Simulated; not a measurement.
Molecule: bifluoride, HF$_{2}$ (charge -1, singlet). It need not be the lowest isomer of its formula. 
Coordinates optimised at B3LYP-D3(BJ)/def2-TZVP:
```xyz
3

F      0.0000     0.0000    -1.1497
H      0.0000     0.0000     0.0000
F      0.0000     0.0000     1.1497
```
Charge -1, spin multiplicity 1.

Parts of the frozen-core correlation energy in STO-3G (hartree). Frozen orbitals: 2; correlated occupied orbitals by spin: 8 and 8; virtual: 1 and 1. Spin-orbit coupling is left out. No relativistic terms.

```json
[
 {"term": "reference (HF)", "value": "-196.35729"},
 {"term": "MP2 opposite-spin", "value": "-0.02259"},
 {"term": "MP2 same-spin", "value": "0.00000"},
 {"term": "CCSD correlation", "value": "-0.02913"},
 {"term": "(T)", "value": "0.00000"},
 {"term": "FCI minus CCSD(T)", "value": "0.00000"},
 {"term": "T1 diagnostic", "value": "0.006"},
 {"term": "largest doubles amplitude", "value": "0.107"}
]
```
